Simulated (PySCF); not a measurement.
chromium atom (Cr), septet.

Here is a job for PySCF.
```python
from pyscf import gto, scf

mol = gto.M(
    atom='''
Cr    0.00000000    0.00000000    0.00000000
''',
    basis='def2-svp',
    spin=6,
    verbose=4,
)

mf = scf.UHF(mol)
mf.kernel()
mf.analyze()
```

Question: What total energy does PySCF with HF/def2-SVP give?

Answer: -1043.197072 Ha

Question: What <S^2> does HF/def2-SVP give?

Answer: 12.000

These values belong to the state on which the SCF converged, which isn't shown to be the lowest.
